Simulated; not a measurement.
Harmonic frequencies (cm⁻¹) at PBE0-D4/def2-TZVP from the program: 56, 56, 62, 103, 103, 142, 192, 192, 222, 223, 223, 236, 236, 426, 459, 459, 728, 728, 728, 733, 733, 733, 753, 2078, 2078, 2081, 3450, 3450, 3450, 3990.

Each molecule was computed in one conformer, which needn't be the lowest.

Task: Which molecule is it?
A. `C#[C][Zr]([OH])([C]#C)[C]#C`
B. `C#[C][Zr]([Cl])([Cl])[O]C`
C. `C[O][Zr]([CH3])([Cl])[Cl]`
D. `C[Se][Zr]([OH])([OH])[OH]`

Result: A.

Wall-clock times of runs on species here: PBE0-D4/def2-TZVP vibrational analysis (4 runs), 81 s to 3.1 min each. They ran on one NVIDIA H100 GPU, with 2 threads of AMD EPYC 7R13 (where recorded). Some shared hosts and GPUs; development build.
